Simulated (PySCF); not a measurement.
Precursor series Zn CH3-OCH3. Isolated molecules, 0 K electronic values unless said otherwise. One relaxed conformer stands for each flexible species; it need not be the lowest.

The HOMO from two functionals at the same geometries (PBE-D3(BJ)/def2-SVP), both in PySCF: PBE-D3(BJ)/def2-TZVP and TPSSh-D3(BJ)/def2-TZVP. 

| species | PBE-D3(BJ)/def2-TZVP (eV) |
|---|---|
| 0 of 2 CH3 replaced by OCH3 | -6.04 |
| 1 of 2 CH3 replaced by OCH3 | -5.62 |
| 2 of 2 CH3 replaced by OCH3 ([Zn(OCH3)2]) | -5.78 |

**Question.** What does TPSSh-D3(BJ)/def2-TZVP give for each?

**Answer.** 
- 0 of 2 CH3 replaced by OCH3: -6.51
- 1 of 2 CH3 replaced by OCH3: -6.30
- 2 of 2 CH3 replaced by OCH3 ([Zn(OCH3)2]): -6.46
Over these rows, drawn at random from the members with no instability flagged (it was tested for open shells, ions and some series alone), PBE minus TPSSh-D3(BJ): mean +0.61 eV, from +0.48 eV to +0.69 eV.
